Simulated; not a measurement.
Ac+, 88 electrons, occupied as [Hg] 7s2 6p(up 3, down 3) (the NIST ground configuration).

Method: scalar-relativistic Kohn-Sham, r2SCAN, spin-polarised, spherical densities, finite nucleus; meta-GGA in the generalised Kohn-Sham scheme; Fermi nuclear charge, rms radius 5.6697 fm; computed with a radial shooting solver on a logarithmic mesh with Libxc functionals.

Energy parts (Ry):
part                        energy
total                  -51388.7052
kinetic                 59593.5612
electron-nucleus      -129313.2363
Hartree                 19220.9098
exchange-correlation     -889.9399

Orbitals (lengths in bohr, moments of r in powers of bohr):
| orbital | occ. | eigenvalue (Ry) | <r^2> | <r> |
|---|---|---|---|---|
| 1s | 2 | -7873.251 | 0.0002873 | 0.01433 |
| 2s | 2 | -1456.532 | 0.004310 | 0.06020 |
| 2p | 6 | -1223.635 | 0.003792 | 0.05562 |
| 3s | 2 | -364.6627 | 0.02757 | 0.1552 |
| 3p | 6 | -299.1858 | 0.02924 | 0.1587 |
| 3d | 10 | -239.1867 | 0.02433 | 0.1443 |
| 4s | 2 | -91.62829 | 0.1286 | 0.3376 |
| 4p | 6 | -70.12937 | 0.1488 | 0.3621 |
| 4d | 10 | -47.33973 | 0.1638 | 0.3772 |
| 4f | 14 | -22.86370 | 0.1689 | 0.3789 |
| 5s | 2 | -20.14665 | 0.5729 | 0.7161 |
| 5p | 6 | -13.66995 | 0.7280 | 0.8054 |
| 5d | 10 | -6.54158 | 1.051 | 0.9609 |
| 6s | 2 | -3.58165 | 2.876 | 1.604 |
| 6p | 6 | -2.03765 | 4.312 | 1.958 |
| 7s | 2 | -0.68152 | 17.68 | 3.984 |

The highest occupied level is 7s at -9.273 eV. The electron density at the nucleus is 5.308e+06 e/bohr^3 (large components only).

Timing: the calculation behind this took 0.29 s (wall time) on one thread (processor not recorded).
